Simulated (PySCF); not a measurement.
Compound: Ag(en)(OH)2, C₂H₁₀AgN₂O₂ (doublet state).
Geometry (PBE0-D3(BJ)/def2-SVP, Å), atoms numbered from 1 in this order:
```
atom  x, y, z in Å
Ag1   -0.9915   -0.9965    0.0039
N2     1.3130   -0.7005    0.1446
C3     1.6500    0.6481   -0.2787
C4     0.6411    1.6542    0.2698
N5    -0.7075    1.3089   -0.1465
H6     1.5799   -0.8874    1.1093
H7     1.7274   -1.4295   -0.4306
H8     2.6683    0.9618    0.0170
H9     1.6194    0.6752   -1.3805
H10    0.6729    1.6283    1.3717
H11    0.9486    2.6728   -0.0313
H12   -0.8998    1.5709   -1.1115
H13   -1.4361    1.7220    0.4300
O14   -3.0192   -0.7512    0.0020
H15   -3.4249   -1.6211    0.0959
O16   -0.7365   -3.0229    0.0113
H17   -1.6050   -3.4331   -0.0764
```

Method used: PBE0-D3(BJ)/def2-SVP geometry optimisation, gas phase, def2 core potentials past Kr in PySCF 2.14.0.

Which atoms are bound to Ag1, and at what distances?

4 atoms: O16 2.042 Å, O14 2.042 Å, N5 2.328 Å, N2 2.328 Å. The nearest atom not counted as bound is H17, at 2.51 Å (others tie with it).

List the angles at Ag1.

```json
{"angle": "N5–Ag1–O16", "degrees": "165.4", "distance of the outer atoms (Å)": "4.33"}
{"angle": "N2–Ag1–O14", "degrees": "165.4", "distance of the outer atoms (Å)": "4.33"}
{"angle": "O14–Ag1–O16", "degrees": "104.1", "distance of the outer atoms (Å)": "3.22"}
{"angle": "N2–Ag1–O16", "degrees": "90.1", "distance of the outer atoms (Å)": "3.10"}
{"angle": "N5–Ag1–O14", "degrees": "90.1", "distance of the outer atoms (Å)": "3.10"}
{"angle": "N2–Ag1–N5", "degrees": "75.9", "distance of the outer atoms (Å)": "2.86"}
```

Describe the arrangement about Ag1 in numbers.

Angles from 75.9° to 165.4°; τ4 = (360° − α − β)/141° = 0.21 with α and β the two widest (0 for a square, 1 for a tetrahedron).

What are the other bond lengths?

N2–C3, C4–N5 1.453 Å; N2–H6 and 3 like bonds 1.018 Å; C3–C4 1.527 Å; C3–H8 and 3 like bonds 1.104 Å; O14–H15, O16–H17 0.964 Å.

Give some angles away from the centre.

Ag1–N2–C3 109.3°, N2–C3–C4 110.7°.

What are the rotational constants (commonest isotopes, rigid rotor)?

A = 2740, B = 1277, C = 899.1 MHz: an asymmetric top.

Point group: C2 (every atom within 0.08 Å of its image). Charge 0, doublet. ⟨S²⟩ = 0.760 (exact for a doublet: 0.75). No frequency check.

Time: 6.1 min of wall time. Hardware: Arm Neoverse V2, one thread, no GPU (shared host). This is the geometry optimisation.

Caution for open-shell metal species: one SCF solution and one stationary point were followed, and a lower state or a bent or distorted shape isn't ruled out.
